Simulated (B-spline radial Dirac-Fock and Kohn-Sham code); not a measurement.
These are calculated numbers from a radial finite-basis atomic code; the model is ΔSCF Dirac-Fock with Breit, self-energy and vacuum polarisation, finite nucleus, configuration average. Free atoms and ions in their tabulated ground configurations, energies from the vacuum level.

**Question.** Order these levels by binding energy, lowest first.
A. Pa²⁺ 4f5/2
B. Bi 4d3/2
C. Au⁺ 4d3/2
D. No⁴⁺ 5d3/2
E. Kr³⁺ 3s
F. Pr⁶⁺ 4s

**Answer.** D (223.8 eV), E (339.0 eV), C (372.2 eV), A (386.4 eV), F (405.5 eV), B (476.0 eV).
